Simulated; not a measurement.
Calculated with an electronic-structure code (gas phase, PBE0-D4/def2-TZVP geometries, no zero-point term in ΔE). CBS: MP2 limit from def2 TZ/QZ plus the TZ coupled-cluster correction, frozen cores. This one scheme is used for every species. Functionals use def2-TZVPP. One conformer a species, not always the lowest.

Reaction (ligand exchange at the Al–Cl bond): `C[CH2][Al]([F])[Cl]` + NH₃ → `C[CH2][Al]([NH2])[F]` + HCl

```
             level  ΔE (kcal/mol)
            PBE-D4           17.6
         revPBE-D4           17.5
           PBE0-D4           18.1
          BHLYP-D4           17.9
           ωB97X-V           17.6
           r2SCAN0           18.3
RPA@PBE/def2-TZVPP           16.0
  CCSD(T)/def2-SVP           17.2
```

Question: What does CCSD(T)/CBS give? (An estimate is asked.)

Answer: The calculation gave: +17.5 kcal/mol. The listed levels differ from it by 0.1, 0.0, 0.6, 0.4, 0.1, 0.8, -1.5, -0.3 kcal/mol.

Largest T1 diagnostic among the species: 0.011.

In def2-TZVPP, CCSD(T) changes the Hartree–Fock value by −2.2 kcal/mol (the triples alone add −0.0 kcal/mol) and MP2 changes it by −1.6 kcal/mol. Leaving LDA and LC-ωPBE aside and taking each functional with its dispersion term where it has one, the values, not all of them listed here, spread over 2.1 kcal/mol, from CAM-B3LYP-D4 to B97M-V. LDA lies −1.8 kcal/mol from PBE without D4. From BLYP to BHLYP (50 % exact exchange), in def2-TZVPP and without D4, ΔE moves by +0.9 kcal/mol.

CCSD(T)/CBS has its own doubt, a few kJ/mol and more with outer-core shells, so smaller differences from it don't rank the levels.

Wall times of runs on species here (2 to 12 atoms): revPBE-D4/def2-TZVPP single point (4 runs), 0.2 to 1.7 s each; CCSD(T)/def2-SVP single point (4 runs), 0.1 to 4.1 s each; B97M-V/def2-TZVPP single point (4 runs), 0.7 to 6.5 s each; PBE0-D4/def2-TZVP vibrational analysis (4 runs), 1.5 s to 2.1 min each. They ran on 2 to 4 threads of various AMD EPYC and Arm Neoverse processors (where recorded). Some hosts were shared with other jobs. The program was a development build.
